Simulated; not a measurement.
AlMe2F (C2H6AlF): single points at one geometry.

```yaml
crystal:
  periodic: [false, false, false]
  atoms:
    - {symbol: Al, position_ang: [-0.338758, -0.577705, -0.004254]}
    - {symbol: C, position_ang: [1.615419, -0.683202, -0.000433]}
    - {symbol: H, position_ang: [2.032191, -0.240695, 0.930296]}
    - {symbol: H, position_ang: [2.049181, -0.102673, -0.842881]}
    - {symbol: H, position_ang: [1.987244, -1.724939, -0.075174]}
    - {symbol: C, position_ang: [-1.384344, 1.076573, 0.005681]}
    - {symbol: H, position_ang: [-1.229949, 1.642819, -0.938565]}
    - {symbol: H, position_ang: [-1.065043, 1.750563, 0.829280]}
    - {symbol: H, position_ang: [-2.472406, 0.893294, 0.113556]}
    - {symbol: F, position_ang: [-1.193526, -2.034034, -0.017506]}
basis:
  gaussian: {orbitals: def2-TZVP, initial_orbitals: start.molden}
hamiltonian: {xc: {name: r2SCANh}, dispersion: d4}
scf: {omitted_lower_state_checks: [starts]}
output: {orbitals: {seedname: orbitals}}
```

The file start.molden holds the orbitals of an earlier run on this structure, at another level or in another basis.

```sh
$ dft run in.yaml --threads 4 --pin off --events-out ev --progress --plain --max-ram 3916MiB
```

It prints (some lines left out):

```
Functional definition: r2SCANh
  name "r2SCANh"
  cite "Bursch, Neugebauer, Ehlert & Grimme, J. Chem. Phys. 156, 134105 (2022) doi:10.1063/5.0086040"
  cite "Furness, Kaplan, Ning, Perdew & Sun, J. Phys. Chem. Lett. 11, 8208 (2020) doi:10.1021/acs.jpclett.0c02405"
  cite "Furness, Kaplan, Ning, Perdew & Sun, J. Phys. Chem. Lett. 11, 9248 (2020) doi:10.1021/acs.jpclett.0c03077"
  parent r2scan
  parameter a = 0.1
  parameter k0 = 0.174
  parameter k1 = 0.065
  parameter a1 = 4.9479
  exchange = (1 - a)*r2scan_x(k0 = k0, k1 = k1, a1 = a1) + a*exact_x
  correlation = r2scan_c
these checks for a lower state are left out or cut short: starts
1039 factors; their error is unknown
mean field evaluation 1: about -11487.0701 eV, gradient 4.5e0 eV
mean field evaluation 2: about -11487.0912 eV, gradient 2.3e-2 eV
mean field evaluation 4: about -11487.0893 eV, gradient 1.2e-4 eV
mean field -11487.08925044 eV, -422.1427437249 hartree, gradient 1.8e-5 eV, S^2 0.000000; 0 other end points of the search recorded, 0 dependent functions left out
reference -11487.08926238 eV, -422.1427441638 hartree; 20, 20 occupied and 146, 146 virtual orbitals, 1039 factors
Total energy: -11487.12732078 eV, -422.1441427840 hartree
Checks for a lower state left out: starts
```

It took 2.5 s on 4 threads of Arm Neoverse V2 on a shared host.

As the first input, with `gaussian: {orbitals: def2-TZVPD, initial_orbitals: start.molden}`, `hamiltonian: {xc: pbe, dispersion: d4}` (abridged; 1.8 s):

```
Functional definition: PBE
mean field -11481.09692296 eV, -421.9225297519 hartree, gradient 1.5e-5 eV, S^2 0.000000
Total energy: -11481.23969493 eV, -421.9277765247 hartree
Checks for a lower state left out: starts
```

The first input with `hamiltonian: {xc: {name: LC-wPBE, parameters: {omega: 0.3/bohr}}}` (abridged; 1.4 s):

```
Functional definition: LC-wPBE
mean field -11484.63858071 eV, -422.0526832736 hartree, gradient 1.3e-5 eV, S^2 0.000000
Total energy: -11484.63858073 eV, -422.0526832740 hartree
Checks for a lower state left out: starts
```

The first input with `gaussian: {orbitals: def2-SVP, initial_orbitals: start.molden}`, `hamiltonian: {xc: pbe, dispersion: d4}` (abridged; 0.6 s):

```
Functional definition: PBE
mean field -11472.76814448 eV, -421.6164527881 hartree, gradient 1.8e-5 eV, S^2 0.000000
Total energy: -11472.91089998 eV, -421.6216989561 hartree
Checks for a lower state left out: starts
```

As the first input, with `correlation: {method: mp2}` and without the key `hamiltonian` (abridged; 1.1 s):

```
Functional definition: HF
mean field -11449.47386805 eV, -420.7604039187 hartree, gradient 3.9e-6 eV, S^2 0.000000
8 core orbitals not correlated: weight in the atoms' cores, before any rotation towards them, 1.000 or more for the frozen orbitals, at most 0.000 for the correlated occupied ones
second order -18.34721814 eV of doubles, -0.00000000 eV of singles
Total energy: -11467.82108619 eV, -421.4346517492 hartree
Checks for a lower state left out: starts
```

First input, but with `hamiltonian: {xc: {name: LC-wPBE, parameters: {omega: 0.2/bohr}}}` (abridged; 1.4 s):

```
Functional definition: LC-wPBE
mean field -11483.56964404 eV, -422.0134005755 hartree, gradient 7.6e-6 eV, S^2 0.000000
Total energy: -11483.56964407 eV, -422.0134005767 hartree
Checks for a lower state left out: starts
```

The first input with `hamiltonian: {xc: pbe, dispersion: d4}` (abridged; 1.1 s):

```
Functional definition: PBE
mean field -11481.05300218 eV, -421.9209156931 hartree, gradient 2.4e-5 eV, S^2 0.000000
Total energy: -11481.19576352 eV, -421.9261620753 hartree
Checks for a lower state left out: starts
```

Geometry: PBE-D4/def2-SVP.

Correlated methods freeze 8 core orbitals.
